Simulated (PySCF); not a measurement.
# How the method moves the HOMO and LUMO of CH6B2O

CH6B2O.
Atom-mapped SMILES: `[BH2:1][CH2:2][O:3][BH2:4]` (hydrogens: H5, H6 on B1; H7, H8 on C2; H9, H10 on B4)

Geometry (PBE0-D3(BJ)/def2-SVP, Å), atoms numbered from 1 in this order:
```
atom  x, y, z in Å
B1     1.7097    0.1241    0.2492
C2     0.3805   -0.0424   -0.5405
O3    -0.7364    0.6688   -0.0479
B4    -1.8332    0.0740    0.4347
H5     2.6863   -0.4463   -0.1780
H6     1.7839    0.7895    1.2531
H7     0.5745    0.2817   -1.5832
H8     0.1579   -1.1277   -0.6252
H9    -2.7123    0.7939    0.8459
H10   -1.9158   -1.1398    0.4440
```

Basis pcSseg-2 throughout (PySCF), one geometry. One conformer (not necessarily the lowest) at the PBE0-D3(BJ)/def2-SVP geometry, without solvent, vibrations or thermal averaging.

**Question.** How do the orbital energies, the gap and the dipole change with the method?

**Answer.** 
```tsv
method	kind	HOMO (eV)	LUMO (eV)	gap (eV)	μ (D)	SCF cycles
BLYP	GGA	-7.05	-2.66	4.40	1.60	14
OPBE	GGA	-7.08	-2.57	4.51	1.56	14
PBE	GGA	-7.12	-2.79	4.33	1.60	14
B97-D	GGA	-7.15	-2.55	4.60	1.57	14
LDA	LDA	-7.18	-3.07	4.11	1.65	14
KT2	GGA	-7.23	-2.77	4.46	1.54	14
BP86	GGA	-7.23	-2.82	4.41	1.60	14
KT3	GGA	-7.28	-2.67	4.60	1.52	14
B97-2	global hybrid	-8.33	-1.69	6.63	1.56	12
B3LYP	global hybrid	-8.38	-1.98	6.40	1.59	12
PBE0	global hybrid	-8.58	-1.72	6.86	1.57	13
mPW1PW91	global hybrid	-8.62	-1.72	6.90	1.57	13
BHandHLYP	global hybrid	-10.00	-0.68	9.32	1.57	11
CAM-B3LYP	range-separated hybrid	-10.04	-0.65	9.39	1.61	12
wB97X-D	range-separated hybrid	-10.51	0.20	10.72	1.59	13
LC-wPBE	range-separated hybrid	-11.38	0.59	11.97	1.62	12
HF	Hartree–Fock	-12.22	1.63	13.85	1.52	10
```

The HOMO spans 5.17 eV, from BLYP down to HF, and the gap runs from 4.11 eV (LDA) to 13.85 eV (HF). Over the methods BLYP (0 %), OPBE (0 %), PBE (0 %), B97-D (0 %), LDA (0 %), KT2 (0 %), BP86 (0 %), KT3 (0 %), B97-2 (21 %), B3LYP (20 %), PBE0 (25 %), mPW1PW91 (25 %), BHandHLYP (50 %), HF (100 %), a straight line through the gap against the share of exact exchange rises by 0.95 eV for each 10 % (correlation coefficient 0.999). The dipole ranges from 1.52 D (KT3) to 1.65 D (LDA). This basis has no diffuse functions.

Run times: 16 timed runs behind this (inputs of 10 atoms) took 8.6 to 29 s of wall time each (median 22 s), on one thread of Arm Neoverse V1. Of these: HF/pcSseg-2 NMR shielding, 8.6 s; B97-2/pcSseg-2 NMR shielding, 16 s; LDA/pcSseg-2 NMR shielding, 21 s; BLYP/pcSseg-2 NMR shielding, 24 s; PBE/pcSseg-2 NMR shielding, 24 s; LC-wPBE/pcSseg-2 NMR shielding, 29 s. Each time covers all that its run computed. The hosts were shared with other jobs, which can slow a run.
